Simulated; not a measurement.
Values are calculated unless marked as measured or tabulated.
Lr II, configuration [Rn] 5f14 7s1 7p1 (not the ground configuration). Code: a radial shooting solver on a logarithmic mesh with Libxc functionals. Model: scalar-relativistic Kohn-Sham, PBEsol, spin-polarised, spherical densities, finite nucleus; open shells are filled with parallel spins first (spin-orbit coupling, left out, can overturn this in heavy ions); Fermi nuclear charge, rms radius 5.95 fm (estimated from 0.836 A^(1/3) + 0.57 fm).

Normalised radial functions P(r) = r R(r), r in bohr:

r            5f up  7s down    7p up
0.0006781   0.0000   0.0280   0.0006
0.0009338   0.0000   0.0335   0.0010
0.001296    0.0000   0.0396   0.0017
0.001785    0.0000   0.0456   0.0027
0.002478    0.0000   0.0510   0.0045
0.003413    0.0000   0.0541   0.0072
0.004737    0.0000   0.0531   0.0116
0.006576    0.0001   0.0450   0.0182
0.009056    0.0002   0.0274   0.0274
0.01257     0.0007  -0.0020   0.0392
0.01731     0.0020  -0.0384   0.0511
0.02403     0.0061  -0.0710   0.0578
0.0331      0.0171  -0.0761   0.0496
0.04595     0.0457  -0.0316   0.0161
0.06378     0.1108   0.0543  -0.0384
0.08784     0.2312   0.1099  -0.0774
0.1219      0.4116   0.0462  -0.0480
0.1679      0.5677  -0.1036   0.0506
0.2331      0.5315  -0.1315   0.1078
0.321       0.1548   0.0697   0.0077
0.4456     -0.4861   0.2103  -0.1433
0.6186     -0.9970  -0.0179  -0.0901
0.8519     -1.0707  -0.3086   0.1412
1.183      -0.8029  -0.2070   0.2635
1.629      -0.4671   0.2338   0.1057
2.261      -0.2101   0.6106  -0.2344
3.113      -0.0744   0.6382  -0.5127
4.322      -0.0180   0.3806  -0.5411
6          -0.0024   0.1214  -0.3210
8.262      -0.0002   0.0211  -0.1104
11.47      0.0000   0.0015  -0.0177

5f up: eigenvalue -21.645 eV, 1 radial node at r = 0.350 bohr, <r> = 0.990 bohr, 90 % of the charge inside 1.57 bohr. 7s down (empty): eigenvalue -11.745 eV, 6 radial nodes at r = 0.0123, 0.0523, 0.135, 0.293, 0.609, 1.39 bohr, <r> = 3.06 bohr, 90 % of the charge inside 4.39 bohr. 7p up: eigenvalue -7.290 eV, 5 radial nodes at r = 0.0510, 0.144, 0.326, 0.707, 1.82 bohr, <r> = 4.25 bohr, 90 % of the charge inside 6.12 bohr.

Time and hardware: the calculation behind this took 0.44 s of wall time on one thread (processor not recorded).
